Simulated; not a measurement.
The numbers below are computed, except where a source is named.
The phosphorus ion P4+, 11 electrons, occupied as [He] 2s2 2p5 3s1 4f1 (not the ground configuration). Level of theory: Dirac Kohn-Sham, HCTH/407, spin-unpolarised, spherical densities, finite nucleus; open shells are shared between the two j in proportion to 2j + 1; Fermi nuclear charge, rms radius 3.1889 fm (a radial shooting solver on a logarithmic mesh with Libxc functionals).

Normalised radial functions P(r) = r R(r) (large component), r in bohr:

r	2p3/2	3p1/2
0.007247	0.0056	0.0024
0.009362	0.0092	0.0039
0.01209	0.0151	0.0062
0.01575	0.0249	0.0102
0.02034	0.0402	0.0162
0.02628	0.0641	0.0257
0.03394	0.1011	0.0403
0.0442	0.1591	0.0630
0.05709	0.2420	0.0953
0.07375	0.3590	0.1405
0.09526	0.5161	0.2004
0.124	0.7202	0.2762
0.1602	0.9472	0.3561
0.207	1.1743	0.4263
0.2674	1.3531	0.4593
0.3482	1.4243	0.4168
0.4497	1.3373	0.2685
0.5809	1.0958	0.0063
0.7504	0.7575	-0.3325
0.9771	0.4154	-0.6677
1.262	0.1784	-0.8620
1.63	0.0551	-0.8356
2.106	0.0110	-0.6027
2.743	0.0012	-0.3062
3.543	0.0001	-0.1068
4.576	0.0000	-0.0222
5.911	0.0000	-0.0025
7.697	0.0000	-0.0001
9.943	0.0000	0.0000

2p3/2: eigenvalue -216.02 eV, 0 radial nodes, <r> = 0.460 bohr, 90 % of the charge inside 0.761 bohr. 3p1/2 (empty): eigenvalue -58.019 eV, 1 radial node at r = 0.584 bohr, <r> = 1.56 bohr, 90 % of the charge inside 2.33 bohr.

Time and hardware: the calculation behind this took 0.11 s on one thread (processor not recorded).
